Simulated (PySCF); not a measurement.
**¹⁷O chemical shifts**

No solvent, one conformer, non-relativistic Hamiltonian, equivalent nuclei averaged. GFN2-xTB geometry; σ from GIAO-PBE0/pcSseg-1; PySCF 2.14.0 with density-fitted response routines.

Shieldings were converted by a linear fit to measured shifts: ¹⁷O (scatter 10.7 ppm rms, 12.2 ppm with the 3 outliers that the fit left out vs liquid water, solution or neat liquid). A few per cent of atoms miss by over 2 rms, more outside the fitted compound classes.

Give the ¹⁷O shifts of `O=C1CO[C@@H]([SiH2]F)[C@H]1F`, `O=C1CC(O[SiH](F)F)C1`, `O=CO[C@@]1(F)[SiH2]C[C@@H]1F`, `COC1=C[C@@H](F)[Si@H](F)O1`, `O=C(O)/C=C(\F)C[SiH2]F`, `O=C[C@@H]1OC[C@H](F)[Si@@H]1F`, `FCO[C@H]1C=C(F)[SiH2]O1`, `N[SiH2]C#CC#CC=O`, `C[C@@H](F)[Si@@H](F)C=O`, `O=C/C(=C/O[SiH3])C(F)F`.

Results:


| compound | environment | δ (ppm) |
| --- | --- | --- |
| [O:1]=[C:2]1[CH2:3][O:4][C@@H:5]([SiH2:6][F:7])[C@H:8]1[F:9] | O1: ketone oxygen | 577.7 |
| [O:1]=[C:2]1[CH2:3][O:4][C@@H:5]([SiH2:6][F:7])[C@H:8]1[F:9] | O4: ether oxygen | -26.6 |
| [O:1]=[C:2]1[CH2:3][CH:4]([O:5][SiH:6]([F:7])[F:8])[CH2:9]1 | O1: ketone oxygen | 576.5 |
| [O:1]=[C:2]1[CH2:3][CH:4]([O:5][SiH:6]([F:7])[F:8])[CH2:9]1 | O5: oxygen bonded to C, Si | 41.8 |
| [O:1]=[CH:2][O:3][C@@:4]1([F:5])[SiH2:6][CH2:7][C@@H:8]1[F:9] | O1: ester carbonyl oxygen | 354.8 |
| [O:1]=[CH:2][O:3][C@@:4]1([F:5])[SiH2:6][CH2:7][C@@H:8]1[F:9] | O3: ester alkoxy oxygen | 209.0 |
| [CH3:1][O:2][C:3]1=[CH:4][C@@H:5]([F:6])[Si@H:7]([F:8])[O:9]1 | O9: oxygen bonded to C, Si, in a 5-membered ring | 92.6 |
| [CH3:1][O:2][C:3]1=[CH:4][C@@H:5]([F:6])[Si@H:7]([F:8])[O:9]1 | O2: ether oxygen | 57.7 |
| [O:1]=[C:2]([OH:3])/[CH:4]=[C:5](\[F:6])[CH2:7][SiH2:8][F:9] | O1: carbonyl oxygen | 348.6 |
| [O:1]=[C:2]([OH:3])/[CH:4]=[C:5](\[F:6])[CH2:7][SiH2:8][F:9] | O3: acid hydroxyl oxygen | 156.3 |
| [O:1]=[CH:2][C@@H:3]1[O:4][CH2:5][C@H:6]([F:7])[Si@@H:8]1[F:9] | O1: aldehyde oxygen | 579.7 |
| [O:1]=[CH:2][C@@H:3]1[O:4][CH2:5][C@H:6]([F:7])[Si@@H:8]1[F:9] | O4: ether oxygen | 5.2 |
| [F:1][CH2:2][O:3][C@H:4]1[CH:5]=[C:6]([F:7])[SiH2:8][O:9]1 | O3: ether oxygen | 95.4 |
| [F:1][CH2:2][O:3][C@H:4]1[CH:5]=[C:6]([F:7])[SiH2:8][O:9]1 | O9: oxygen bonded to C, Si, in a 5-membered ring | 8.8 |
| N[SiH2]C#CC#CC=O | aldehyde oxygen | 660.0 |
| C[C@@H](F)[Si@@H](F)C=O | carbonyl oxygen | 852.6 |
| [O:1]=[CH:2]/[C:3](=[CH:4]/[O:5][SiH3:6])[CH:7]([F:8])[F:9] | O1: aldehyde oxygen | 527.0 |
| [O:1]=[CH:2]/[C:3](=[CH:4]/[O:5][SiH3:6])[CH:7]([F:8])[F:9] | O5: oxygen bonded to C, Si | 63.9 |

In solution the two oxygens of a carboxylic acid give one averaged line by proton exchange, and hydrogen bonding shields acid and N–H amide carbonyl oxygens by tens of ppm; neither is in these numbers.

Timing: 10 timed runs behind this (PBE0/pcSseg-1 NMR shielding; inputs of 13 to 15 atoms) needed 24 to 57 s of wall time each (median 55 s), on one thread of Arm Neoverse N1 or Arm Neoverse V1. The hosts were shared with other jobs.
